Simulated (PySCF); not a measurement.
HGa, triplet, at a GFN2-xTB geometry (such geometries of metal compounds can be far from the true shape) (the spin is typed, not shown lowest).

The PySCF input:
```python
from pyscf import gto, scf, dft, solvent

mol = gto.Mole()
mol.atom = '''
    Ga   -0.00000000   -0.00000000   -0.05376744
    H     0.00000000    0.00000000    1.66679055
'''
mol.basis = 'aug-cc-pvdz'
mol.spin = 2
mol.verbose = 4
mol.build()

mf = dft.UKS(mol)
mf.xc = 'm062x'
mf = mf.PCM()
mf.with_solvent.method = 'IEF-PCM'
mf.with_solvent.eps = 46.826
mf.kernel()
```

Estimate the total energy that M062X/aug-cc-pVDZ, IEF-PCM(dimethylsulfoxide) run with PySCF returns for this input.

-1925.3092 Eh

Predict the dipole moment from M062X/aug-cc-pVDZ, IEF-PCM(dimethylsulfoxide).

0.49 D

What is the computed number of basis functions (M062X/aug-cc-pVDZ, IEF-PCM(dimethylsulfoxide))?

45

Estimate the HOMO energy that M062X/aug-cc-pVDZ, IEF-PCM(dimethylsulfoxide) returns for this input.

-4.66 eV

These values belong to the state on which the SCF converged, which isn't shown to be the lowest.
